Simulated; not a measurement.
Reactions of `N=C[SiH](N)F`.

Isolated molecules relaxed with PBE0-D4/def2-TZVP; ΔE leaves out vibrations. CBS: MP2 limit from def2 TZ/QZ plus the TZ coupled-cluster correction, frozen cores. This one scheme is used for every species, atoms too. Functionals use def2-TZVPP. B3LYP here is the variant with VWN-RPA as its local correlation; programs differ in this. No spin–orbit coupling; open shells (•) take unrestricted orbitals. Spin–orbit coupling would lower the free atoms: a little for C, F, Si. Each species was taken in one conformer, which may not be the lowest.

```
                                                          reaction  PBE0-D4 (kcal/mol)  B3LYP-D4 (kcal/mol)  r2SCAN-D4 (kcal/mol)  B2PLYP (kcal/mol)  CCSD(T)/CBS(def2) (kcal/mol)
`N=C[SiH](N)F` + `CO[SiH](N)O` → `CO[Si@@H](N)[Si@H](N)F` + `N=CO`                24.3                 27.3                  26.9               30.4                          31.5
                       `N=C[SiH](N)F` + CH₄ → `C[SiH](F)C=N` + NH₃                16.2                 17.7                  17.0               17.8                          17.0
                          `N=C[SiH](N)F` + H₂ → `N=C[SiH2]F` + NH₃                12.8                 13.5                  14.1               12.8                          13.5
               `N=C[SiH](N)F` + `BC=C` → `B/C=C\[SiH](N)F` + `C=N`                 0.0                  0.1                   0.2                0.6                          -0.2
                                `N=C[SiH](N)F` → `N=CF` + `N[SiH]`                78.7                 77.3                  80.9               78.1                          81.9
                    `N=C[SiH](N)F` + CH₃SH → `CS[SiH](N)F` + `C=N`               -17.5                -16.9                 -17.6              -16.6                         -17.3
                      `N=C[SiH](N)F` → C• + F• + 5 H• + 2 N• + Si•               902.7                909.1                 902.1              898.3                         907.5
                 `N=C[SiH](N)F` + `BOCF` → `B[SiH](N)F` + `N=COCF`                42.5                 44.9                  42.9               45.7                          46.1
                          `N=C[SiH](N)F` + H₂ → `N=C[SiH2]N` + H–F                31.6                 34.0                  35.1               33.9                          33.0
                                 `N=C[SiH](N)F` → `N[Si]F` + `C=N`                32.5                 28.8                  33.7               28.5                          31.0
```

Largest T1 diagnostic: 0.015, for `N[SiH]`.

Wall-clock times of runs on species here (2 to 16 atoms): PBE0-D4/def2-TZVPP single point (22 runs), 0.05 to 6 s each on 2 to 4 threads, plus one NVIDIA H100 GPU for one of the runs; r2SCAN-D4/def2-TZVPP single point (22 runs), 0.2 to 7.5 s each on 2 to 4 threads, plus one NVIDIA H100 GPU for one of the runs; PBE0-D4/def2-TZVP relaxation (22 runs), 0.15 to 89 s each on 2 to 4 threads, plus one NVIDIA H100 GPU for one of the runs; CCSD(T)/def2-TZVPP single point (22 runs), 0.1 s to 15 min each on 2 to 4 threads, plus one NVIDIA H100 GPU for one of the runs. They ran on various AMD EPYC, Arm Neoverse and Intel Xeon processors (where recorded). Some hosts and some GPUs were shared with other jobs. The program was a development build.
